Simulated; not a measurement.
The numbers below are computed, except where a source is named.
All-electron atom: Es3+ in [Rn] 5f10. Level of theory: Dirac Kohn-Sham, PBE, spin-unpolarised, spherical densities, finite nucleus; open shells fill j = l - 1/2 first; Fermi nuclear charge, rms radius 5.85 fm (estimated from 0.836 A^(1/3) + 0.57 fm) (a radial shooting solver on a logarithmic mesh with Libxc functionals).

Normalised radial functions P(r) = r R(r) (large component), r in bohr:

| r | 5d3/2 | 6p1/2 | 5f7/2 |
|---|---|---|---|
| 0.00079 | 0.0001 | 0.0140 | 0.0000 |
| 0.001227 | 0.0002 | 0.0205 | 0.0000 |
| 0.001905 | 0.0005 | 0.0303 | 0.0000 |
| 0.002957 | 0.0012 | 0.0456 | 0.0000 |
| 0.004592 | 0.0033 | 0.0692 | 0.0000 |
| 0.00713 | 0.0092 | 0.1041 | 0.0001 |
| 0.01107 | 0.0253 | 0.1496 | 0.0003 |
| 0.01719 | 0.0671 | 0.1901 | 0.0013 |
| 0.02669 | 0.1636 | 0.1799 | 0.0060 |
| 0.04144 | 0.3406 | 0.0506 | 0.0245 |
| 0.06434 | 0.5322 | -0.1827 | 0.0854 |
| 0.09991 | 0.4430 | -0.2434 | 0.2353 |
| 0.1551 | -0.2165 | 0.1386 | 0.4585 |
| 0.2409 | -0.7790 | 0.3439 | 0.5057 |
| 0.374 | 0.0126 | -0.2975 | 0.0284 |
| 0.5807 | 1.2522 | -0.4039 | -0.7384 |
| 0.9017 | 1.0683 | 0.6315 | -1.0179 |
| 1.4 | 0.3069 | 0.9725 | -0.7078 |
| 2.174 | 0.0285 | 0.4318 | -0.3033 |
| 3.375 | 0.0006 | 0.0646 | -0.0742 |
| 5.241 | 0.0000 | 0.0022 | -0.0072 |

5d3/2: eigenvalue -168.78 eV, 2 radial nodes at r = 0.138, 0.373 bohr, <r> = 0.742 bohr, 90 % of the charge inside 1.08 bohr. 6p1/2: eigenvalue -63.422 eV, 4 radial nodes at r = 0.0460, 0.137, 0.316, 0.702 bohr, <r> = 1.40 bohr, 90 % of the charge inside 2.01 bohr. 5f7/2: eigenvalue -32.544 eV, 1 radial node at r = 0.380 bohr, <r> = 1.11 bohr, 90 % of the charge inside 1.77 bohr.

Cost: the run behind this took 0.16 s of wall time on one thread (processor not recorded).
